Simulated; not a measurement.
One group Y is varied and pulled off as a radical: Y-Bi(OH)2. All species are isolated molecules in the gas phase. Each species was relaxed from one start; no search for lower structures was made at this level. In the def2 sets, heavy atoms carry core potentials. Strings in code marks are SMILES.

Calculation: PBE-D3(BJ)/def2-TZVP // PBE0-D3(BJ)/def2-SVP. All candidates: neutral, multiplicity 1.

The LUMO is -1.48 eV and the vertical ionisation energy (Delta-SCF) is 9.33 eV. The HOMO–LUMO gap is 4.92 eV.

### Question
Say which member has these values.
A) `CCC[CH2][Bi]([OH])[OH]`
B) `[CH3][Bi]([OH])[OH]` (O–Bi–O–H torsion 65°, O–Bi–O–H torsion -65°)
C) `[OH][Bi]([OH])[CH2]C(F)(F)F`
D) `C=[CH][Bi]([OH])[OH]`

### Answer
B, `[CH3][Bi]([OH])[OH]` (O–Bi–O–H torsion 65°, O–Bi–O–H torsion -65°). The others give `[OH][Bi]([OH])[CH2]C(F)(F)F`: -1.96 eV, 9.34 eV, 4.47 eV; `C=[CH][Bi]([OH])[OH]`: -2.05 eV, 9.08 eV, 4.15 eV; `CCC[CH2][Bi]([OH])[OH]`: -1.51 eV, 8.65 eV, 4.53 eV
